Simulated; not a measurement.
SnH2Me(tBu) (C₅H₁₄Sn), relaxed as a singlet with RKS r2SCAN-D4/def2-SVP, starting from the GFN2-xTB geometry. Force threshold 0.02 eV/Å.

In the def2 sets Sn takes a core potential; there is no spin–orbit coupling. Another isomer (singlet) lies 0.47 eV lower at PBE0-D4/def2-TZVP; other spin states weren't run for this one.

Start:

```xyz
20

C    -1.6253    1.9373    1.4719
C     0.4956   -0.4740   -0.3691
C     1.0953    0.6287   -1.2234
C     0.4176   -1.7636   -1.1662
C     1.3370   -0.6839    0.8775
Sn   -1.5640    0.1364    0.2459
H    -2.5581    0.3669   -1.1054
H    -2.3427   -1.1120    1.0838
H    -1.1846    2.7732    0.9407
H    -1.0796    1.7839    2.3954
H    -2.6506    2.1855    1.7142
H     2.1000    0.3457   -1.5384
H     0.4987    0.8012   -2.1169
H     1.1692    1.5618   -0.6683
H    -0.1914   -1.6372   -2.0582
H    -0.0087   -2.5670   -0.5704
H     1.4182   -2.0641   -1.4771
H     0.9100   -1.4575    1.5130
H     1.4207    0.2347    1.4552
H     2.3428   -0.9959    0.5958
```

Problem. Estimate the energy that the relaxation releases and the steps that it takes.

Solution. 2.6 kcal/mol, in 5 steps; 13 s on 4 threads of Arm Neoverse V2 on a shared host. No frequencies were taken in this run, so the end may be a saddle point.

Problem. Does the start keep its bonding?

Solution. By distances, no bond broke or formed. The bond that changes most is C2–Sn6, from 2.23 to 2.20 Å (atoms count from 1).

Problem. Predict the relaxed structure.

Solution. 
```xyz
20

C    -1.554    1.900    1.433
C     0.457   -0.463   -0.357
C     1.052    0.662   -1.207
C     0.396   -1.760   -1.165
C     1.293   -0.666    0.908
Sn   -1.587    0.104    0.231
H    -2.535    0.376   -1.183
H    -2.299   -1.179    1.137
H    -1.093    2.725    0.870
H    -0.976    1.730    2.353
H    -2.578    2.192    1.709
H     2.085    0.402   -1.513
H     0.473    0.837   -2.129
H     1.108    1.615   -0.655
H    -0.204   -1.650   -2.084
H    -0.030   -2.593   -0.581
H     1.416   -2.064   -1.474
H     0.889   -1.468    1.549
H     1.358    0.253    1.516
H     2.329   -0.952    0.639
```
Bond lengths: 3 × C–C 1.53 Å; 2 × C–Sn 2.16 to 2.20 Å; 12 × C–H 1.10 to 1.11 Å; 2 × H–Sn 1.72 Å.
